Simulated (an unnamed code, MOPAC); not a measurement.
System: SnCl2, charge 0, multiplicity 1. SMILES: [Cl][Sn][Cl]
Structure (B3LYP-D3(BJ)/def2-TZVP (unnamed code) minimum search):
```
Sn
Cl 1 2.3879
Cl 1 2.3879 2 98.82
```
Charge 0, spin multiplicity 1.

Wanted: vertical ionisation energy to the doublet, in eV. Conventions: LANL2DZ with its own core potentials from Na on; each state is the SCF solution reached for its charge and spin; open shells spin-unrestricted; no dispersion term unless named; no spin-orbit coupling; def2 sets with scalar-relativistic core potentials past Kr; six Cartesian d functions in 6-31G* and its kin unless marked 5d. First-principles rows: single points at B3LYP-D3(BJ) geometries (unnamed code). Semi-empirical rows: differences of heats of formation at the shared geometry for vertical values.

| species | coefficient | E at B3LYP/6-31G* with LANL2DZ past Ar (unnamed code), Eh | E at wB97M-V/def2-TZVPD (unnamed code), Eh | heat of formation at PM6 (MOPAC), kcal/mol |
|---|---|---|---|---|
| charge 1, doublet | +1 | -923.48994 | -1134.37881 | 176.71 |
| charge 0, singlet | -1 | -923.86557 | -1134.75668 | -44.15 |

 1 Eh = 27.2114 eV and 1 eV = 23.0605 kcal/mol.

**Question.** Work the quantity out at each level.

**Answer.** 
- B3LYP/6-31G* with LANL2DZ past Ar: the sum of coefficient times E is 0.37563 Eh, or 10.221 eV. Result: 10.22 eV.
- wB97M-V/def2-TZVPD: the sum of coefficient times E is 0.37787 Eh, or 10.282 eV. Result: 10.28 eV.
- PM6: the sum of coefficient times heat of formation is 220.86 kcal/mol, or 9.58 eV.
